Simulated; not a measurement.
A set of 12 reactions (redistribution), with CCSD(T)/CBS values in kJ/mol:

```csv
reaction,ΔE
`B[SiH](B)O` + `O/C=C/[SiH3]` → `B/C=C/O` + `B[SiH](O)[SiH3]`,-65.1
`C=C[SiH](O)Cl` + `CO[SiH]` → `C=C[SiH2]O` + `CO[Si]Cl`,-43.3
`BOC(=C)N` + `FB[CH2][GeH3]` → `BCBF` + `C=C(N)[O][GeH3]`,88.1
`BO[SiH3]` + `[CH3][Al]1[CH2][O]1` → `[SiH3][Al]1[CH2][O]1` + `BOC`,163.6
`C=C[SiH](O)Cl` + `C=[CH][SnH2][Cl]` → `C=C[Si](O)(Cl)Cl` + `C=[CH][SnH3]`,-6.9
`[CH3][In]([F])[O][SiH3]` + `CC[O][SnH3]` → `[SiH3]C[O][SnH3]` + `C[O][In]([CH3])[F]`,191.4
`[OH][Al]([SiH3])[Cl]` + `B[SiH2]N=C` → `C=[N][Al]([OH])[SiH3]` + `B[SiH2]Cl`,37.3
`CNBOCF` + `[SiH3]OBS` → `CNBS` + `FCOBO[SiH3]`,-19.5
`C[O][GeH]([F])[S]C` + `O[SiH3]` → `C[O][GeH]([OH])[F]` + `CS[SiH3]`,35.7
`CB(F)O[SiH3]` + `S[Si]S` → `FB(S)O[SiH3]` + `C[Si]S`,51.5
`[SiH3][SiH2]SCS` + `BN(C)[SiH3]` → `BN(C)[SiH2][SiH3]` + `[SiH3]SCS`,4.5
`CO[SiH](F)[O][GeH3]` + `NC[SiH3]` → `CO[SiH](F)[SiH3]` + `NC[O][GeH3]`,190.5
```

Isolated molecules relaxed with PBE0-D4/def2-TZVP; ΔE leaves out vibrations. CCSD(T)/CBS adds triple-zeta CCSD(T) − MP2 to the extrapolated MP2 energy (def2 sets, frozen cores). This one scheme is used for every species. Double bonds are as drawn, so ΔE can hold a change between cis and trans. DFT in def2-TZVPP. B3LYP here is the variant with VWN-RPA as its local correlation; programs differ in this. Elements past krypton have def2 core potentials. For Ge, In, Sn outer-core shells are correlated without core-valence functions, which leaves a few kJ/mol of doubt a bond. Scalar relativity is left out up to krypton. One conformer a species, not always the lowest.

Q: Give the mean, mean absolute and largest difference (level minus CCSD(T)/CBS, kJ/mol) for: PBE-D4, PBE0-D4, ωB97X-V, ωB97M-V, B2PLYP, PBE, B3LYP, HF/def2-TZVPP, MP2/def2-TZVPP, SCS-MP2/def2-TZVPP, CCSD/def2-TZVPP, MP2/def2-QZVPP, HF/CBS(def2), CCSD/CBS(def2). (An estimate is asked.)

A: the program gave:
```tsv
level	mean	mean absolute	largest
PBE-D4	-9.8	10.9	-33.5
PBE0-D4	-6.4	6.6	-19.7
ωB97X-V	-3.9	3.9	-10.6
ωB97M-V	-1.6	2.5	-6.8
B2PLYP	-1.7	2.0	-5.6
PBE	-10.0	11.0	-35.6
B3LYP	-3.7	5.1	-13.0
HF/def2-TZVPP	3.1	6.7	15.1
MP2/def2-TZVPP	0.8	3.6	11.8
SCS-MP2/def2-TZVPP	0.5	3.0	8.0
CCSD/def2-TZVPP	-0.8	2.1	-4.3
MP2/def2-QZVPP	2.0	3.8	15.3
HF/CBS(def2)	3.8	7.4	16.9
CCSD/CBS(def2)	1.0	1.6	3.7
```

The largest T1 diagnostic in the set is 0.017, for `[SiH3][Al]1[CH2][O]1` (customary mark 0.02).

CCSD(T)/CBS is a level of theory with its own doubt, and the functionals carry their triple-zeta basis error, so these figures describe this set and don't rank the functionals.

Wall times of runs on species here (5 to 15 atoms): PBE-D4/def2-TZVPP single point (47 runs), 0.9 to 11 s each on 2 to 4 threads, plus one NVIDIA H100 GPU for 3 of the runs; B97M-V/def2-TZVPP single point (38 runs), 2.9 to 21 s each on 2 to 4 threads, plus one NVIDIA H100 GPU for 2 of the runs; PBE0-D4/def2-TZVP relaxation (47 runs), 6 s to 2.2 min each on 2 to 4 threads, plus one NVIDIA H100 GPU for 5 of the runs; CCSD(T)/def2-QZVPP single point (2 runs), 7.5 s to 11 min each on 2 threads, plus one NVIDIA H100 GPU for one of the runs. They ran on various AMD EPYC, Arm Neoverse and Intel Xeon processors (where recorded). Some hosts and some GPUs were shared, so the times are rough. The program was a development build.
